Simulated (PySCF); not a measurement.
Correlation energy of Rn⁺ (radon, charge +1)

[Xe] 4f14 5d10 6s1 6p6, 2S determinant (an excited configuration). Calculation: PySCF 2.14, in def2-TZVPPD with the def2 core potential (60 electrons) (7s6p4d2f, 59 functions); scalar relativity through the core potential. Frozen: 5s2 5p6 5d10; 7 electrons correlated.

```csv
level,correlation energy (mhartree)
CCSD,-281.15
(T),-68.93
CCSD(T),-350.08
```

Diagnostics: T1 = 0.028, D1 = 0.0607, largest double amplitude 0.426.

Problem. Is a single reference adequate?

Solution. Not fully. A double-excitation amplitude exceeds 0.15, a sign of near-degeneracy.
